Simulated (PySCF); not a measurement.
SMILES C[Si](C)(O)S[Si](C)(O)O (GFN2-xTB optimised geometry):

```
21

Si    -1.052    -1.629     0.000
C     -1.649    -2.612    -1.494
O     -1.540    -0.070     0.000
O     -1.614    -2.296     1.353
S      1.129    -1.629     0.000
Si     1.490    -0.792     1.937
C      3.317    -1.059     2.359
C      1.005     1.045     2.021
O      0.525    -1.639     2.979
H     -1.255    -2.208    -2.420
H     -1.345    -3.650    -1.430
H     -2.732    -2.582    -1.544
H     -1.291     0.511    -0.714
H     -1.085    -2.195     2.151
H      3.560    -2.115     2.410
H      3.565    -0.609     3.316
H      3.958    -0.613     1.608
H     -0.059     1.167     1.835
H      1.223     1.474     2.995
H      1.540     1.629     1.279
H      0.705    -1.623     3.916
```

Computed with B3LYP/def2-SVP in PySCF.

Task: What are the frontier orbital energies and the dipole moment?

Result: HOMO-2 -8.07 eV, HOMO-1 -7.58 eV, HOMO -6.63 eV, LUMO 0.65 eV, LUMO+1 1.21 eV; dipole moment 2.57 D.

On the same geometry PBE/def2-SVP run with PySCF 2.14.0 gives HOMO-2 -6.89 eV, HOMO-1 -6.47 eV, HOMO -5.63 eV, LUMO 0.08 eV, LUMO+1 0.56 eV; dipole moment 2.49 D.

Meta-Löwdin charges at B3LYP/def2-SVP: Si1 1.21, C2 -0.56, O3 -0.71, O4 -0.72, S5 -0.47, Si6 1.04, C7 -0.55, C8 -0.56, O9 -0.71, H10 0.11, H11 0.12, H12 0.12, H13 0.33, H14 0.33, H15 0.12, H16 0.11, H17 0.12, H18 0.12, H19 0.10, H20 0.11, H21 0.33.
